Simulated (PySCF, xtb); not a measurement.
C3H6BFO, SMILES FB(CO)C=C.

GFN2-xTB in xtb at its own geometry gives an orbital gap of 3.16 eV and a dipole moment of 2.02 D.

Geometry: ωB97X-D3(BJ)/def2-SVP. This is a generated structure with no PubChem entry under its InChIKey; it may be hypothetical. One conformer was computed; it need not be the lowest.

Q: What does PBE/def2-TZVP (PySCF) give? (The exact figures need the calculation; the answer reports its results.)

A: gap 3.34 eV (levels -5.98 and -2.64 eV), dipole 1.61 D.
